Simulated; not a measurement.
The numbers below are computed, except where a source is named.
At XXXI, 55 electrons, occupied as [Kr] 4d10 4f9.

Level of theory: Dirac Kohn-Sham, relativistic LDA (MacDonald-Vosko exchange, VWN5 correlation), spin-unpolarised, spherical densities, finite nucleus; open shells fill j = l - 1/2 first; Fermi nuclear charge, rms radius 5.5391 fm (a radial shooting solver on a logarithmic mesh with Libxc functionals).

Energy parts (eV):
part                       energy
total                  -610047.37
kinetic                 717805.09
electron-nucleus      -1496009.78
Hartree                 176691.17
exchange-correlation     -8533.86

Orbitals (lengths in bohr, moments of r in powers of bohr; <r^-3> diverges for s and p1/2; r(90%) holds 90 % of the orbital's charge):
| orbital | occ. | eigenvalue (eV) | r(90%) | <1/r> | <r^-3> | <r> |
|---|---|---|---|---|---|---|
| 1s1/2 | 2 | -95945.15 | 0.0282 | 106.6 | - | 0.01537 |
| 2s1/2 | 2 | -18198.76 | 0.100 | 26.54 | - | 0.06386 |
| 2p1/2 | 2 | -17559.70 | 0.0875 | 26.50 | - | 0.05218 |
| 2p3/2 | 4 | -14996.37 | 0.0998 | 20.74 | 26320 | 0.06142 |
| 3s1/2 | 2 | -5169.174 | 0.244 | 9.749 | - | 0.1656 |
| 3p1/2 | 2 | -4876.789 | 0.235 | 9.665 | - | 0.1561 |
| 3p3/2 | 4 | -4295.454 | 0.258 | 8.153 | 6349 | 0.1727 |
| 3d3/2 | 4 | -3815.350 | 0.232 | 8.057 | 1123 | 0.1495 |
| 3d5/2 | 6 | -3692.146 | 0.239 | 7.728 | 902.7 | 0.1545 |
| 4s1/2 | 2 | -1899.466 | 0.507 | 4.281 | - | 0.3553 |
| 4p1/2 | 2 | -1769.831 | 0.511 | 4.187 | - | 0.3535 |
| 4p3/2 | 4 | -1613.089 | 0.553 | 3.672 | 1739 | 0.3842 |
| 4d3/2 | 4 | -1401.557 | 0.558 | 3.518 | 290.6 | 0.3790 |
| 4d5/2 | 6 | -1370.732 | 0.570 | 3.407 | 229.6 | 0.3879 |
| 4f5/2 | 6 | -1097.657 | 0.563 | 3.178 | 57.03 | 0.3694 |
| 4f7/2 | 3 | -1089.466 | 0.568 | 3.138 | 54.17 | 0.3733 |

The highest occupied level is 4f7/2 at -1089.5 eV. For comparison, the ionisation energy in NIST's Atomic Spectra Database is 1120 eV (theoretical). In exact Kohn-Sham theory the highest level is minus the ionisation energy, but local and semilocal functionals leave it too shallow, through self-interaction and a potential that decays too fast; potentials with the right tail come closer.

Beside tabulated values, note that spin-unpolarised runs miss the spin-polarisation part of the exchange energy of open shells.

Cost: the run behind this took 0.08 s (wall time) on one thread (processor not recorded).
